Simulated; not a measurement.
A nudged elastic band was laid between two geometries of CH3AlCl2 + H2 (9 atoms, charge 0, multiplicity 1).

Computed with an electronic-structure code, RHF/def2-SVP.

```json
{"movable images": "5", "climbing image": "yes", "spring": "5.0 eV/Å²", "optimiser": "quadratic models (default)", "start path": "through a guess of the saddle point", "force threshold": "0.05 eV/Å", "iteration limit": "60", "end points": "relaxed"}
```

Initial state:

```xyz
9
Properties=species:S:1:pos:R:3
Al 0.052 0.222 0.323
C 0.044 0.447 2.252
H -0.878 0.071 2.700
H 0.892 -0.059 2.720
H 0.122 1.509 2.506
Cl 1.846 0.064 -0.763
Cl -1.728 0.192 -0.799
H -0.723 -2.737 0.532
H -0.054 -2.852 0.844
```

Final state:

```xyz
9
Properties=species:S:1:pos:R:3
Al -0.221 -0.682 -0.801
C 0.093 -0.199 2.736
H -0.824 0.245 2.346
H 0.212 0.091 3.779
H 0.953 0.161 2.170
Cl 1.556 0.362 -1.183
Cl -2.029 0.375 -0.889
H -0.203 -2.209 -0.515
H 0.035 -1.287 2.672
```

Q: Which bonds break or form, and what moves?

A: Bonds broken: Al1–C2, H8–H9. Bonds formed: Al1–H8, C2–H9. CH3AlCl2 + H2 becomes AlCl2H + CH4.

Q: What energy profile does the band end with?

A: The forces met the threshold. The highest image is number 3 of 0 to 6, 1.89 eV above the first end and 2.39 eV above the last; the last end lies 0.49 eV below the first. Neighbouring images differ by up to 2.2 eV, so the band resolves the path poorly. A vibrational analysis at the climbing image gives one clearly imaginary mode, 1841i cm⁻¹: a first-order saddle point. The orbitals stay closed-shell, which can raise the energy where a bond breaks towards radicals; this wasn't checked here.

| image | path coordinate (Å) | energy (eV) | Al1–C2 (Å) | H8–H9 (Å) | Al1–H8 (Å) |
| --- | --- | --- | --- | --- | --- |
| 0 | 0.00 | 0.00 | 1.94 | 0.75 | 3.07 |
| 1 | 0.82 | 0.03 | 1.94 | 0.75 | 2.61 |
| 2 | 1.65 | 0.32 | 1.95 | 0.75 | 2.13 |
| 3 | 2.47 | 1.89 | 2.11 | 1.05 | 1.72 |
| 4 | 3.52 | -0.29 | 2.76 | 2.08 | 1.55 |
| 5 | 4.56 | -0.48 | 3.40 | 2.85 | 1.55 |
| 6 | 5.60 | -0.49 | 3.58 | 3.33 | 1.55 |

Q: What is the geometry of the highest image?

A: 
```xyz
9
Properties=species:S:1:pos:R:3
Al -0.061 -0.384 0.102
C -0.051 -0.071 2.186
H -1.049 0.028 2.616
H 0.613 -0.547 2.912
H 0.362 0.932 2.025
Cl 1.772 0.114 -0.795
Cl -1.890 0.172 -0.765
H -0.076 -2.031 0.613
H -0.047 -1.356 1.422
```

The band took 18 iterations and roughly 2.1 core-minutes.

Time of the run: 2.1 min on 1 thread of Arm Neoverse V2, with other jobs on the host, peak memory 0.18 GiB.
